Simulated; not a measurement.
Results of a calculation; reference values are marked as such.
All-electron atom: the polonium ion Po81+ in [He] 2s1. Level of theory: non-relativistic Kohn-Sham, LB94 model potential, spin-polarised, spherical densities, point nucleus; open shells are filled with parallel spins first (spin-orbit coupling, left out, can overturn this in heavy ions); relativity is left out, which matters for an element this heavy (a radial shooting solver on a logarithmic mesh with Libxc functionals).

Normalised radial functions P(r) = r R(r), r in bohr:

```
   r/bohr * 1s up, o 2s down (the largest magnitude, 6.72, reaches the edge; | marks zero, & curves that meet)
0.0007237                             |o  *
0.0008769                             | o  *
 0.001063                             | o   *
 0.001277                             | o    *
 0.001547                             |  o    *
 0.001875                             |  o      *
 0.002272                             |   o       *
 0.002753                             |    o       *
 0.003336                             |    o          *
 0.004009                             |     o           *
 0.004858                             |      o            *
 0.005886                             |      o              *
 0.007132                             |       o               *
 0.008642                             |       o                 *
  0.01047                             |       o                  *
  0.01259                             |       o                  *
  0.01525                             |     o                   *
  0.01848                             |   o                   *
  0.02239                             |o                   *
  0.02713                           o |                *
  0.03287                      o      |            *
  0.03983                  o          |        *
  0.04788               o             |    *
  0.05801             o               |  *
  0.07029             o               |*
  0.08517               o             *
   0.1032                   o         *
    0.125                       o     *
   0.1503                          o  *
   0.1821                            o*
   0.2207                             &
```

1s up: eigenvalue -93920 eV, 0 radial nodes, <r> = 0.0179 bohr, 90 % of the charge inside 0.0318 bohr. 2s down (empty): eigenvalue -23105 eV, 1 radial node at r = 0.0240 bohr, <r> = 0.0724 bohr, 90 % of the charge inside 0.110 bohr.

Time and hardware: the calculation behind this took 0.03 s of wall time on one thread (processor not recorded).
